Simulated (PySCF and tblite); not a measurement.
The numbers below are computed, except where a source is named.
# Barrier and rate of a rotation

System: 3,3-dibromoacrylic acid, C3H2Br2O2, numbered as in [O:1]=[C:2]([OH:3])[CH:4]=[C:5]([Br:6])[Br:7].

Motion: rotation about the C2–O3 bond (torsion O1–C2–O3–H from 0° to 180°, rising). Geometries: GFN2-xTB; energies: PBE0/pcSseg-1 + D3(BJ); zero-point and thermal terms from GFN2-xTB harmonic modes (soft modes blended into free rotors). Rates follow Eyring's equation with the number of equivalent paths and no tunnelling. Run with tblite and PySCF.

```csv
point,symmetry,E(GFN2) kcal/mol,E(DFT) kcal/mol,ZPE change kcal/mol,lowest mode cm⁻¹,dipole D
start,Cs,0.0,0.0,0.00,53,1.62
saddle,C1,13.2,13.1,-1.10,579i,2.94
end,Cs,6.9,6.8,-0.27,45,3.84
```

- Electronic barrier: 13.1 kcal/mol
- Barrier with zero-point energy: 12.0 kcal/mol
- ΔH‡ (298 K): 11.9 kcal/mol
- ΔS‡ (298 K, symmetry apart): -0.3 cal/(mol K)
- Paths: 2 equivalent paths
- End point: a different minimum
- Mean lifetime of the start against this motion at 298 K: 51 µs
- Cost: 78 s on 1 thread of Arm Neoverse V1, shared host (rough), peak memory 0.78 GiB, launched as `OMP_NUM_THREADS=1 python ens_run.py task.json out`

```csv
T/K,ΔG‡ kcal/mol,k s⁻¹,ΔG kcal/mol,k back s⁻¹
150,12.0,2.2×10⁻⁵,6.5,7.2×10⁴
200,12.0,0.66,6.5,9.1×10⁶
250,12.0,339,6.5,1.7×10⁸
298,12.0,2×10⁴,6.5,1.2×10⁹
350,12.0,4.5×10⁵,6.5,5×10⁹
400,12.1,4.3×10⁶,6.5,1.5×10¹⁰
500,12.1,1×10⁸,6.4,6.6×10¹⁰
```

ΔG and ΔG‡ leave out symmetry numbers and mirror images; rates count paths: 2 out, 2 back.

Spin–orbit effects of heavy atoms on shieldings are missing.
